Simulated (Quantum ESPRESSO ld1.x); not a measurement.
He II, configuration 1s0.5 2p0.5 (fractional occupations, a model configuration).

Method: Dirac Kohn-Sham, Wu-Cohen GGA, spin-unpolarised, spherical densities, point nucleus; open shells fill j = l - 1/2 first; computed with ld1.x of Quantum ESPRESSO 7.5.

Energy parts (eV):
| part | energy |
|---|---|
| total | -33.2 |
| kinetic | 33.0 |
| electron-nucleus | -66.8 |
| Hartree | 8.2 |
| exchange-correlation | -7.5 |

Orbitals (lengths in bohr, moments of r in powers of bohr):
orbital  occ.  eigenvalue (eV)   <r^2>
1s1/2     0.5         -46.6369  0.7366
2p1/2     0.5          -7.6064   10.78
2p3/2       0          -7.6060   10.78

The highest occupied level is 2p1/2 at -7.606 eV. The density falls to 0.001 e/bohr^3 at r = 3.25 bohr.

The calculation behind this took 1 s on one thread (processor not recorded).
